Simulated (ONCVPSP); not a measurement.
PBE ONCV dataset for antimony (Sb), scalar-relativistic all-electron reference.

The input file (ONCVPSP 4.0.1):

```
# ATOM AND REFERENCE CONFIGURATION
# atsym  z   nc   nv     iexc    psfile
  Sb 51.00    8    3        4      upf
#
#   n    l    f
    1    0    2.00
    2    0    2.00
    2    1    6.00
    3    0    2.00
    3    1    6.00
    3    2   10.00
    4    0    2.00
    4    1    6.00
    4    2   10.00
    5    0    2.00
    5    1    3.00
#
# PSEUDOPOTENTIAL AND OPTIMIZATION
# lmax
    2
#
#   l,   rc,      ep,       ncon, nbas, qcut
    0    0.80    0.00    4    9    8.20
    1    1.80    0.00    4    7    4.90
    2    0.80    0.00    4    8   10.40
#
# LOCAL POTENTIAL
# lloc, lpopt,  rc(5),   dvloc0
    2    5    0.80    0.00
#
# VANDERBILT-KLEINMAN-BYLANDER PROJECTORs
# l, nproj, debl
    0    2    2.30
    1    1    0.40
    2    0    1.70
#
# MODEL CORE CHARGE
# icmod, fcfact, rcfact
    0    0.00    0.00
#
# LOG DERIVATIVE ANALYSIS
# epsh1, epsh2, depsh
   -3.00    5.00    0.02
#
# OUTPUT GRID
# rlmax, drl
    6.00    0.01
#
# TEST CONFIGURATIONS
# ncnf
    4
# nvcnf
#   n    l    f
    3
    4    2   10.00
    5    0    2.00
    5    1    2.00
#
    3
    4    2   10.00
    5    0    2.00
    5    1    1.00
#
    3
    4    2   10.00
    5    0    2.00
    5    1    0.00
#
    3
    4    2    9.00
    5    0    2.00
    5    1    4.00
#
```

Command:

```bash
oncvpsp.x < Sb.dat > Sb.out
```

Resulting log (shortened: citation, most of the input echo, consistency checks and plot data are left out):

```
[... start of the log left out ...]

 for l=   1

    Fraction of norm inside rc  0.137985
    Optimizing pswf for qcut=   4.91 a_B^-1,  ecut=  12.04 Ha
    Residual kinetic energy error=  8.68D-04 Ha

    Energy error per electron        Cutoff
         Ha          eV             Ha
         0.01000     0.27211        1.73
         0.00100     0.02721       11.25
         0.00010     0.00272       41.38
         0.00001     0.00027       54.34

Calculating optimized projector #   1

 for l=   2

    Fraction of norm inside rc  0.307732
    Optimizing pswf for qcut=  10.39 a_B^-1,  ecut=  54.01 Ha
    Residual kinetic energy error=  2.56D-03 Ha

    Energy error per electron        Cutoff
         Ha          eV             Ha
         0.01000     0.27211       42.77
         0.00100     0.02721      118.54
         0.00010     0.00272      354.83
         0.00001     0.00027      461.44

Construct Vanderbilt / Kleinmman-Bylander projectors

B matrix Hermiticity error, ll=   0
   1   2    1.6540E-04

  Orthonormal projector coefficients  2.0216E+03  2.0408E+01
oncvpsp: lschvkbb ERROR   1   0 100
```

The run stopped because the bound-state solver with the separable projectors failed.

The run took about 1.9 s on one core of a shared server CPU.
